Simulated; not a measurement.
The aim was a calculation of CH₂F₃O₃S, charge +1, singlet, at a GFN2-xTB geometry with MP2/STO-3G run with an electronic-structure code.

Here is a job for the program.
Input:
```yaml
crystal:
  periodic: [false, false, false]
  atoms:
    - {symbol: O, position_ang: [-1.15882728, -1.43604996, 0.61183593]}
    - {symbol: S, position_ang: [-0.68826019, -0.12337787, 0.50901837]}
    - {symbol: O, position_ang: [-1.07012657, 0.95605984, 1.31157998]}
    - {symbol: O, position_ang: [-1.45627572, 0.39805813, -1.17618158]}
    - {symbol: C, position_ang: [1.07298322, 0.02300737, -0.21466495]}
    - {symbol: F, position_ang: [1.91728231, -0.28227785, 0.72194299]}
    - {symbol: F, position_ang: [1.18697518, 1.26112861, -0.60956704]}
    - {symbol: F, position_ang: [1.11009269, -0.81226390, -1.21607936]}
    - {symbol: H, position_ang: [-1.96513327, -0.27541015, -1.67610407]}
    - {symbol: H, position_ang: [-1.90791815, 1.26758606, -1.22474418]}
basis:
  gaussian:
    orbitals: STO-3G
total_charge: 1
magnetization: {spin_polarized: false}
correlation: {method: "DLPNO-CCSD(T)"}
```

What the program printed (banner, timings and long lists left out):

```
Error: YAML parse error: error: line 19 column 23: unknown variant `DLPNO-CCSD(T)`, expected one of mp2, rpa, ccsd, ccsd_t, bccd, bccd_t, ccsdt, ccsdt_q, ccsdt_q_b, ccsdtq, fci, sc_nevpt2, fic_nevpt4_sd, fic_mrcisd_q, fic_mrcisd_q_relaxed
  --> <input>:19:23
   |
17 | total_charge: 1
18 | magnetization: {spin_polarized: false}
19 | correlation: {method: "DLPNO-CCSD(T)"}
   |                       ^ unknown variant `DLPNO-CCSD(T)`, expected one of mp2, rpa, ccsd, ccsd_t, bccd, bccd_t, ccsdt, ccsdt_q, ccsdt_q_b, ccsdtq, fci, sc_nevpt2, fic_nevpt4_sd, fic_mrcisd_q, fic_mrcisd_q_relaxed
```

**Question.** Why isn't this the intended calculation, and what should change?

**Answer.** The input asks for `DLPNO-CCSD(T)`, another program's keyword for a local coupled-cluster method; it is not MP2, and the program does not accept it. The program stops before any SCF cycle: `Error: YAML parse error: error: line 19 column 23: unknown variant 'DLPNO-CCSD(T)', expected one of mp2, rpa, ccsd, ccsd_t, bccd, bccd_t, ccsdt, ccsdt_q, ccsdt_q_b, ccsdtq, fci, sc_nevpt2, fic_nevpt4_sd, fic_mrcisd_q, fic_mrcisd_q_relaxed`. Mend: mp2.
```diff
 magnetization: {spin_polarized: false}
-correlation: {method: "DLPNO-CCSD(T)"}
+correlation: {method: mp2}
```
The mended run converges to -947.08982 Eh (frozen core, on a restricted Hartree–Fock reference that unrestricted orbitals would lower).
